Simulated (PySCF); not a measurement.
Isomers of [C7H15P2]+.

All values: PBE0/pcSseg-1 (PySCF) at GFN2-xTB geometries, gas phase, one conformer each.

Question: Rank by the highest IAO charge on any atom, highest value first.
A. `[CH3:1][CH2:2][P@+:3]1([CH2:4][CH2:5][PH2:6])[CH:7]=[C:8]1[CH3:9]` (charge +1) with C1–C2–P3–C4 -178°, C2–P3–C4–C5 68°, P3–C4–C5–P6 29°, C4–C5–P6–H 79° and 175°
B. `[CH2:1]=[CH:2][P:3]([CH3:4])[CH2:5][PH2+:6][CH:7]1[CH2:8][CH2:9]1` (charge +1) with C1–C2–P3–C4 -141°, C2–P3–C5–P6 -62°, P3–C5–P6–C7 -153°, C5–P6–C7–C8 -95°
C. `[CH2:1]1[CH2:2][PH+:3]([CH:4]2[CH2:5][CH2:6]2)[CH2:7][CH2:8][PH:9]1` (charge +1) with C2–P3–C4–C5 -151°, P9–C1–C2–P3 65°, C1–C2–P3–C4 -176°, P3–C4–C5–C6 107°, C2–P3–C7–C8 49°

Answer: C (+1.069 e), A (+1.022 e), B (+0.950 e).

Question: Rank by LUMO energy, lowest first.
A. `[CH2:1]=[CH:2][P:3]([CH3:4])[CH2:5][PH2+:6][CH:7]1[CH2:8][CH2:9]1` (charge +1) with C1–C2–P3–C4 -141°, C2–P3–C5–P6 -62°, P3–C5–P6–C7 -153°, C5–P6–C7–C8 -95°
B. `[CH2:1]1[CH2:2][PH+:3]([CH:4]2[CH2:5][CH2:6]2)[CH2:7][CH2:8][PH:9]1` (charge +1) with C2–P3–C4–C5 -151°, P9–C1–C2–P3 65°, C1–C2–P3–C4 -176°, P3–C4–C5–C6 107°, C2–P3–C7–C8 49°
C. `[CH3:1][CH2:2][P@+:3]1([CH2:4][CH2:5][PH2:6])[CH:7]=[C:8]1[CH3:9]` (charge +1) with C1–C2–P3–C4 -178°, C2–P3–C4–C5 68°, P3–C4–C5–P6 29°, C4–C5–P6–H 79° and 175°
D. `[CH3:1][CH2:2][P@+:3]1([PH2:4])[CH2:5][CH:6]=[C:7]([CH3:8])[CH2:9]1` (charge +1) with C1–C2–P3–P4 -43°, C2–P3–P4–H -164° and -71°, C2–P3–C5–C6 -99°, P3–C5–C6–C7 -10°, C6–C7–C9–P3 10°, C2–P3–C9–C7 99°

Answer: C (-5.26 eV), D (-4.75 eV), A (-4.36 eV), B (-3.83 eV).

All values together:

| SMILES | HOMO (eV) | LUMO (eV) | lowest IAO charge (e) | highest IAO charge (e) | lowest Hirshfeld charge (e) | highest Hirshfeld charge (e) |
| --- | --- | --- | --- | --- | --- | --- |
| CC[P@+]1(CCP)C=C1C | -11.35 | -5.26 | -0.452 (C) | +1.022 (P) | -0.102 (C) | +0.370 (P) |
| CC[P@+]1(P)CC=C(C)C1 | -11.17 | -4.75 | -0.465 (C) | +0.942 (P) | -0.103 (C) | +0.409 (P) |
| C=CP(C)C[PH2+]C1CC1 | -10.89 | -4.36 | -0.665 (C) | +0.950 (P) | -0.148 (C) | +0.445 (P) |
| C1C[PH+](C2CC2)CCP1 | -10.85 | -3.83 | -0.464 (C) | +1.069 (P) | -0.103 (C) | +0.462 (P) |

Conformers: `[CH3:1][CH2:2][P@+:3]1([CH2:4][CH2:5][PH2:6])[CH:7]=[C:8]1[CH3:9]` (charge +1) with C1–C2–P3–C4 -178°, C2–P3–C4–C5 68°, P3–C4–C5–P6 29°, C4–C5–P6–H 79° and 175°; `[CH3:1][CH2:2][P@+:3]1([PH2:4])[CH2:5][CH:6]=[C:7]([CH3:8])[CH2:9]1` (charge +1) with C1–C2–P3–P4 -43°, C2–P3–P4–H -164° and -71°, C2–P3–C5–C6 -99°, P3–C5–C6–C7 -10°, C6–C7–C9–P3 10°, C2–P3–C9–C7 99°; `[CH2:1]=[CH:2][P:3]([CH3:4])[CH2:5][PH2+:6][CH:7]1[CH2:8][CH2:9]1` (charge +1) with C1–C2–P3–C4 -141°, C2–P3–C5–P6 -62°, P3–C5–P6–C7 -153°, C5–P6–C7–C8 -95°; `[CH2:1]1[CH2:2][PH+:3]([CH:4]2[CH2:5][CH2:6]2)[CH2:7][CH2:8][PH:9]1` (charge +1) with C2–P3–C4–C5 -151°, P9–C1–C2–P3 65°, C1–C2–P3–C4 -176°, P3–C4–C5–C6 107°, C2–P3–C7–C8 49°.

Cost: 4 timed runs behind this (PBE0/pcSseg-1 NMR shielding; inputs of 24 atoms) took 44 s to 3.8 min of wall time each, on one thread of Arm Neoverse V1 (where recorded). Some hosts were shared with other jobs.
